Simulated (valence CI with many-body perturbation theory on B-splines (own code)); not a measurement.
## E1 line list for Mt CIII

Method: valence CI with perturbative core correlation (CI+MBPT): five valence electrons over a frozen Dirac-Fock core [He], radial functions for each j: 9 s, 9 p, 8 d, 6 f, 3 g, 1 h, with the one-electron correlation potential Σ1, the two-electron term Σ2, the three-electron term Σ3, Breit, model QED; selected CI, second order for the rest (own B-spline code, finite nucleus).

The last digits are not significant, and no measured levels were compared; by estimate large intervals hold to a few tenths of a per cent, small ones and those within an open d or f shell to about a per cent. Among the levels kept, up to 1600 cm⁻¹ of a level comes from second order outside the variational space, and about a tenth of that is noise between levels of different J, which matters for small intervals.

Lines 1 to 50 of 284 in falling wavelength, among levels below 32054 eV, chosen from the strongest by gf and those to the six lowest levels. Wavelengths and rates use the calculated energies. Electric multipoles are in the length gauge, E1 and E2 with the static RPA response of the core. Weak lines are less certain than strong ones. Lines between different terms over intervals too small for the method are left out, as are lines whose strength nearly cancels. The highest levels of a list are the least certain.

Levels are named by their leading jj configuration (3d3/2^4 stands for four electrons in 3d with j = 3/2), which in mixed levels can hold well under half, so a name can repeat and another be missing. Letters in brackets count levels of one name in rising energy.

| λ vac (Å) | Upper | Lower | A (s⁻¹) | S (a.u.) with core polarisation | S without |
| --- | --- | --- | --- | --- | --- |
| 93.45 | (2s^2 2p1/2^2 4f7/2) J=7/2 | (2s^2 2p1/2^2 4d5/2) J=5/2 | 2.46e+10 | 7.94e-02 | 7.94e-02 |
| 45.82 | (2s^2 2p1/2^2 4f5/2) J=5/2 | (2s^2 2p1/2^2 4d3/2) J=3/2 | 1.91e+11 | 5.45e-02 | 5.45e-02 |
| 40.91 | (2s^2 2p1/2^2 4d5/2) J=5/2 | (2s^2 2p1/2^2 4p3/2) J=3/2 | 4.50e+11 | 9.13e-02 | 9.13e-02 |
| 20.29 | (2s 2p1/2^2 2p3/2^2) J=5/2 | (2s^2 2p1/2 2p3/2^2) J=5/2 | 4.28e+10 | 1.06e-03 | 1.06e-03 |
| 19.87 | (2s 2p1/2^2 2p3/2^2) J=5/2 | (2s^2 2p1/2 2p3/2^2) J=3/2 | 5.37e+10 | 1.25e-03 | 1.25e-03 |
| 17.83 | (2s 2p1/2^2 2p3/2^2) J=1/2 | (2s^2 2p1/2 2p3/2^2) J=1/2 | 1.37e+11 | 7.68e-04 | 7.69e-04 |
| 17.74 | (2s^2 2p1/2 2p3/2 3d5/2) J=5/2 [a] | (2s^2 2p1/2 2p3/2 3p3/2) J=5/2 [b] | 2.96e+11 | 4.90e-03 | 4.90e-03 |
| 17.73 | (2s^2 2p1/2 2p3/2 3d5/2) J=3/2 [b] | (2s^2 2p1/2 2p3/2 3p3/2) J=1/2 [b] | 6.03e+11 | 6.63e-03 | 6.63e-03 |
| 17.49 | (2s^2 2p1/2 2p3/2 3d5/2) J=1/2 | (2s^2 2p1/2 2p3/2 3p3/2) J=1/2 [b] | 8.37e+11 | 4.42e-03 | 4.42e-03 |
| 17.19 | (2s^2 2p1/2 2p3/2 3d5/2) J=5/2 [b] | (2s^2 2p1/2 2p3/2 3p3/2) J=5/2 [b] | 2.62e+11 | 3.94e-03 | 3.94e-03 |
| 17.14 | (2s^2 2p1/2 2p3/2 3d5/2) J=7/2 [b] | (2s^2 2p1/2 2p3/2 3p3/2) J=5/2 [b] | 1.13e+12 | 2.25e-02 | 2.25e-02 |
| 17.09 | (2s^2 2p1/2 2p3/2 3d5/2) J=5/2 [b] | (2s^2 2p1/2 2p3/2 3p3/2) J=3/2 [b] | 1.00e+12 | 1.48e-02 | 1.48e-02 |
| 17.08 | (2s^2 2p1/2^2 3d5/2) J=5/2 | (2s^2 2p1/2^2 3p3/2) J=3/2 | 1.44e+12 | 2.13e-02 | 2.13e-02 |
| 16.88 | (2s^2 2p1/2 2p3/2 3d5/2) J=7/2 [a] | (2s^2 2p1/2 2p3/2 3p3/2) J=5/2 [a] | 1.51e+12 | 2.87e-02 | 2.87e-02 |
| 16.83 | (2s^2 2p1/2 2p3/2 3d5/2) J=9/2 | (2s^2 2p1/2 2p3/2 3p3/2) J=7/2 | 1.50e+12 | 3.52e-02 | 3.52e-02 |
| 16.61 | (2s^2 2p1/2 2p3/2 3d5/2) J=3/2 [a] | (2s^2 2p1/2 2p3/2 3p3/2) J=1/2 [a] | 5.11e+11 | 4.63e-03 | 4.63e-03 |
| 16.48 | (2s^2 2p1/2 2p3/2 3d5/2) J=5/2 [a] | (2s^2 2p1/2 2p3/2 3p3/2) J=3/2 [a] | 1.02e+12 | 1.35e-02 | 1.35e-02 |
| 16.11 | (2s 2p1/2^2 2p3/2 3p3/2) J=3/2 [b] | (2s^2 2p1/2 2p3/2 3p3/2) J=1/2 [a] | 4.67e+11 | 3.85e-03 | 3.85e-03 |
| 15.97 | (2s^2 2p1/2 2p3/2 3d5/2) J=7/2 [b] | (2s^2 2p1/2 2p3/2 3p3/2) J=7/2 | 3.51e+11 | 5.64e-03 | 5.64e-03 |
| 15.87 | (2s^2 2p1/2 2p3/2 3d5/2) J=5/2 [b] | (2s^2 2p1/2 2p3/2 3p3/2) J=5/2 [a] | 2.72e+11 | 3.22e-03 | 3.22e-03 |
| 15.50 | (2s^2 2p1/2 2p3/2 3d5/2) J=3/2 [b] | (2s^2 2p1/2 2p3/2 3p3/2) J=3/2 [a] | 8.22e+11 | 6.04e-03 | 6.04e-03 |
| 15.35 | (2s 2p1/2^2 2p3/2^2) J=3/2 | (2s^2 2p1/2 2p3/2^2) J=5/2 | 1.71e+11 | 1.22e-03 | 1.22e-03 |
| 15.11 | (2s 2p1/2^2 2p3/2^2) J=3/2 | (2s^2 2p1/2 2p3/2^2) J=3/2 | 4.61e+10 | 3.14e-04 | 3.14e-04 |
| 10.15 | (2s^2 2p1/2^2 4d3/2) J=3/2 | (2s^2 2p1/2^2 4p1/2) J=1/2 | 2.19e+13 | 4.53e-02 | 4.53e-02 |
| 9.989 | (2s^2 2p1/2^2 4p3/2) J=3/2 | (2s^2 2p1/2^2 4s) J=1/2 | 2.58e+13 | 5.08e-02 | 5.08e-02 |
| 4.394 | (2s 2p1/2^2 2p3/2 3p3/2) J=1/2 [b] | (2s^2 2p1/2^2 4p3/2) J=3/2 | 1.79e+13 | 1.50e-03 | 1.50e-03 |
| 4.370 | (2s^2 2p1/2^2 5p1/2) J=1/2 | (2s^2 2p1/2^2 4d3/2) J=3/2 | 8.32e+13 | 6.85e-03 | 6.85e-03 |
| 4.341 | (2s 2p1/2^2 2p3/2 3p3/2) J=5/2 [a] | (2s 2p1/2^2 2p3/2 3s) J=3/2 [b] | 5.72e+12 | 1.38e-03 | 1.38e-03 |
| 4.336 | (2s^2 2p1/2^2 5s) J=1/2 | (2s^2 2p1/2^2 4p3/2) J=3/2 | 1.34e+14 | 1.08e-02 | 1.08e-02 |
| 4.322 | (2s 2p1/2^2 2p3/2 3p3/2) J=1/2 [a] | (2s 2p1/2^2 2p3/2 3s) J=3/2 [b] | 1.08e+13 | 8.57e-04 | 8.57e-04 |
| 4.312 | (2s^2 2p1/2 2p3/2 3d3/2) J=3/2 [a] | (2s^2 2p1/2 2p3/2 3p1/2) J=3/2 [b] | 6.41e+12 | 1.01e-03 | 1.01e-03 |
| 4.270 | (2s^2 2p1/2 2p3/2 3d3/2) J=5/2 [b] | (2s^2 2p1/2 2p3/2 3p1/2) J=3/2 [b] | 4.33e+13 | 9.98e-03 | 9.98e-03 |
| 4.261 | (2s^2 2p1/2 2p3/2 3d3/2) J=3/2 [b] | (2s^2 2p1/2 2p3/2 3p1/2) J=3/2 [b] | 3.98e+13 | 6.07e-03 | 6.07e-03 |
| 4.233 | (2s^2 2p1/2 2p3/2 3d3/2) J=1/2 [b] | (2s^2 2p1/2 2p3/2 3p1/2) J=3/2 [b] | 4.63e+13 | 3.47e-03 | 3.47e-03 |
| 4.184 | (2s 2p1/2^2 2p3/2 3d3/2) J=5/2 [a] | (2s 2p1/2^2 2p3/2 3p1/2) J=3/2 [a] | 3.45e+13 | 7.47e-03 | 7.47e-03 |
| 4.176 | (2s 2p1/2^2 2p3/2 3p3/2) J=3/2 [a] | (2s 2p1/2^2 2p3/2 3s) J=3/2 [a] | 7.74e+13 | 1.11e-02 | 1.11e-02 |
| 4.174 | (2s^2 2p1/2^2 3d3/2) J=3/2 | (2s^2 2p1/2^2 3p1/2) J=1/2 | 7.40e+13 | 1.06e-02 | 1.06e-02 |
| 4.174 | (2s 2p1/2^2 2p3/2 3d3/2) J=5/2 [a] | (2s 2p1/2^2 2p3/2 3p1/2) J=5/2 | 3.96e+13 | 8.52e-03 | 8.52e-03 |
| 4.172 | (2s 2p1/2^2 2p3/2 3d3/2) J=3/2 [b] | (2s 2p1/2^2 2p3/2 3p1/2) J=1/2 | 4.12e+13 | 5.90e-03 | 5.90e-03 |
| 4.171 | (2s 2p1/2^2 2p3/2 3d3/2) J=3/2 [b] | (2s 2p1/2^2 2p3/2 3p1/2) J=3/2 [b] | 3.22e+13 | 4.61e-03 | 4.61e-03 |
| 4.167 | (2s 2p1/2^2 2p3/2 3d3/2) J=5/2 [b] | (2s 2p1/2^2 2p3/2 3p1/2) J=3/2 [b] | 7.49e+13 | 1.61e-02 | 1.61e-02 |
| 4.166 | (2s 2p1/2^2 2p3/2 3d3/2) J=3/2 [a] | (2s 2p1/2^2 2p3/2 3p1/2) J=3/2 [a] | 5.94e+13 | 8.49e-03 | 8.49e-03 |
| 4.166 | (2s 2p1/2^2 2p3/2 3p3/2) J=5/2 [b] | (2s 2p1/2^2 2p3/2 3s) J=3/2 [b] | 8.79e+13 | 1.88e-02 | 1.88e-02 |
| 4.161 | (2s 2p1/2^2 2p3/2 3d3/2) J=7/2 | (2s 2p1/2^2 2p3/2 3p1/2) J=5/2 | 7.44e+13 | 2.12e-02 | 2.12e-02 |
| 4.160 | (2s^2 2p1/2 2p3/2 3d3/2) J=5/2 [a] | (2s^2 2p1/2 2p3/2 3p1/2) J=5/2 | 1.98e+13 | 4.22e-03 | 4.22e-03 |
| 4.159 | (2s^2 2p1/2 2p3/2 3p3/2) J=1/2 [a] | (2s^2 2p1/2 2p3/2 3s) J=3/2 [b] | 2.59e+13 | 1.84e-03 | 1.84e-03 |
| 4.156 | (2s 2p1/2^2 2p3/2 3d3/2) J=3/2 [a] | (2s 2p1/2^2 2p3/2 3p1/2) J=5/2 | 1.54e+13 | 2.19e-03 | 2.19e-03 |
| 4.155 | (2s^2 2p1/2 2p3/2 3p3/2) J=3/2 [a] | (2s^2 2p1/2 2p3/2 3s) J=3/2 [b] | 6.19e+13 | 8.77e-03 | 8.77e-03 |
| 4.153 | (2s^2 2p1/2 2p3/2 3d3/2) J=5/2 [a] | (2s^2 2p1/2 2p3/2 3p1/2) J=3/2 [a] | 5.48e+13 | 1.16e-02 | 1.16e-02 |
| 4.146 | (2s^2 2p1/2 2p3/2 3d3/2) J=3/2 [a] | (2s^2 2p1/2 2p3/2 3p1/2) J=3/2 [a] | 2.60e+13 | 3.66e-03 | 3.66e-03 |

The calculation behind this took 2.8 min on one thread of Arm Neoverse V1. The host was shared with other jobs.
